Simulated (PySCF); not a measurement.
²⁹Si chemical shifts

Level of theory: GFN2-xTB structure, GIAO PBE0/pcSseg-1 shieldings, in PySCF 2.14 (no relativistic terms, no solvent, single conformer, averaged over atoms made equivalent by symmetry, fast rotation or ring inversion).

Shieldings were converted by a linear fit to measured shifts: ²⁹Si: δ = 279.94 − 0.822σ (rms 8.9 ppm, 72 shifts, 25.8 ppm with the 6 outliers that the fit left out vs TMS, solution or neat liquid). Occasional misses reach two or three times the rms, and more in compound classes unlike the fitted ones.

(1) Give the ²⁹Si shifts of `CCO[Si@H](O[SiH3])S[SiH3]`, `C[P@]1(=O)CC[Si@@H](F)CC1`, `O=[P@@H]1CCC[C@@H](F)[C@@H]1[SiH3]`, `FC(F)Oc1nccn1[SiH3]`.

(2) Match the shifts -2.0, -20.9, -37.1, -45.1, -57.1, -70.5 ppm to `CO[Si@@H](S)CS(=O)(=O)O`, `COC[SiH](OC)OC`, `C#C[SiH2]NC(CN)CN`, `CCN(C)CC([SiH3])[SiH3]`, `FC1=C[SiH2]C=C1`, `C=NC[Si@]1(N)CCN1C`.

Results:

(1) 
```csv
compound,environment,δ (ppm)
[CH3:1][CH2:2][O:3][Si@H:4]([O:5][SiH3:6])[S:7][SiH3:8],"Si4: silicon bonded to 2 O, S, H",-35.8
[CH3:1][CH2:2][O:3][Si@H:4]([O:5][SiH3:6])[S:7][SiH3:8],"Si6: silicon bonded to O, 3 H",-41.9
[CH3:1][CH2:2][O:3][Si@H:4]([O:5][SiH3:6])[S:7][SiH3:8],"Si8: silicon bonded to S, 3 H",-56.1
C[P@]1(=O)CC[Si@@H](F)CC1,"silicon bonded to 2 C, F, H, in a 6-membered ring",5.3
O=[P@@H]1CCC[C@@H](F)[C@@H]1[SiH3],"silicon bonded to C, 3 H",-67.4
FC(F)Oc1nccn1[SiH3],"silicon bonded to N, 3 H",-52.4
```

(2) -2.0: CO[Si@@H](S)CS(=O)(=O)O (silicon bonded to C, O, S, H); -20.9: C=NC[Si@]1(N)CCN1C (silicon bonded to 2 C, 2 N, in a 4-membered ring); -37.1: COC[SiH](OC)OC (silicon bonded to C, 2 O, H); -45.1: FC1=C[SiH2]C=C1 (silicon bonded to 2 C, 2 H, in a 5-membered ring); -57.1: C#C[SiH2]NC(CN)CN (silicon bonded to C, N, 2 H); -70.5: CCN(C)CC([SiH3])[SiH3] (silicon bonded to C, 3 H).

Time and hardware: 10 timed runs behind this (PBE0/pcSseg-1 NMR shielding; inputs of 11 to 25 atoms) took 40 s to 2.4 min of wall time each (median 73 s), on one thread of various AMD EPYC, Arm Neoverse and Intel Xeon processors (where recorded). Some hosts were shared, so the times are rough.
